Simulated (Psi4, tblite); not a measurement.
Dimer C3H6O ··· H2Se (SMILES CC(C)=O and [SeH2]) at R = 3.67 Å between the centres of mass, closest contact 2.55 Å (lowest of the rigid-body minima from ten starts at GFN2-xTB). Geometry in Å and degrees:

```
C
O 1 1.2089
C 1 1.5126 2 121.80
H 3 1.0872 1 110.10 2 1.28
H 3 1.0929 4 109.85 1 -121.65
H 3 1.0931 4 109.70 5 -117.10
C 1 1.5127 2 121.78 3 -179.95
H 7 1.0873 1 110.08 2 0.68
H 7 1.0929 8 109.80 1 -121.54
H 7 1.0930 8 109.74 9 -117.12
Se 2 2.6631 1 130.66 3 -11.01
H 11 1.4704 2 69.33 1 -176.90
H 11 1.4704 12 91.29 2 -178.04
```

GFN2-xTB (tblite); SAPT0/jun-cc-pVDZ, frozen core (Psi4); PBE0/def2-TZVP, counterpoise-corrected (Psi4); PBE0-D3(BJ)/def2-TZVP, counterpoise-corrected (Psi4); PBE/def2-TZVP, counterpoise-corrected (Psi4); PBE-D3(BJ)/def2-TZVP, counterpoise-corrected (Psi4).

Task: What interaction energy does each level give?

Result: 
| method | E_int / kcal/mol |
|---|---|
| GFN2-xTB | -7.95 |
| PBE-D3(BJ)/def2-TZVP | -0.77 |
| PBE0-D3(BJ)/def2-TZVP | -0.60 |
| SAPT0/jun-cc-pVDZ | -0.47 |
| PBE/def2-TZVP | 0.69 |
| PBE0/def2-TZVP | 0.82 |
